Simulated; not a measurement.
Computed with an electronic-structure code on PBE0-D4/def2-TZVP structures; ΔE is electronic, products minus reactants. CCSD(T)/CBS adds triple-zeta CCSD(T) − MP2 to the extrapolated MP2 energy (def2 sets, frozen cores). This one scheme is used for every species. Functionals use def2-TZVPP. B3LYP here is the variant with VWN-RPA as its local correlation; programs differ in this. Each species was taken in one conformer, which may not be the lowest.

Reaction (redistribution): `CO[SiH](O)O` + `B[SiH2]O` → `CO[SiH](O)[SiH2]O` + `BO`

```
             level  ΔE (kcal/mol)  difference from CCSD(T)/CBS
         r2SCAN-D4           -7.4                         -0.6
            B2PLYP           -7.5                         -0.7
              PBE0           -8.7                         -1.9
             B3LYP           -8.0                         -1.2
SCS-MP2/def2-TZVPP           -6.6                          0.2
CCSD(T)/def2-TZVPP           -7.0                         -0.2
     HF/def2-QZVPP           -3.1                          3.7
    MP2/def2-QZVPP           -6.9                         -0.1
SCS-MP2/def2-QZVPP           -6.4                          0.4
     MP2/CBS(def2)           -6.8                          0.0
       CCSD(T)/CBS           -6.8                            0
```

Largest T1 diagnostic among the species: 0.014.

In def2-TZVPP, CCSD(T) changes the Hartree–Fock value by −3.7 kcal/mol (the triples alone add −0.9 kcal/mol) and MP2 changes it by −3.7 kcal/mol. From PBE to PBE0 (25 % exact exchange), in def2-TZVPP and without D4, ΔE moves by +1.9 kcal/mol.

CCSD(T)/CBS has its own doubt, a few kJ/mol and more with outer-core shells, so smaller differences from it don't rank the levels.

Wall-clock times of runs on species here (5 to 14 atoms): PBE0-D4/def2-TZVPP single point (4 runs), 0.65 to 4.1 s each on 2 to 4 threads, plus one NVIDIA H100 GPU for one of the runs; PBE0-D4/def2-TZVP vibrational analysis (3 runs), 13 s to 2.6 min each on 2 to 4 threads. They ran on AMD EPYC 7R13 or Arm Neoverse V2 (where recorded). Some hosts and some GPUs were shared with other jobs. The program was a development build.
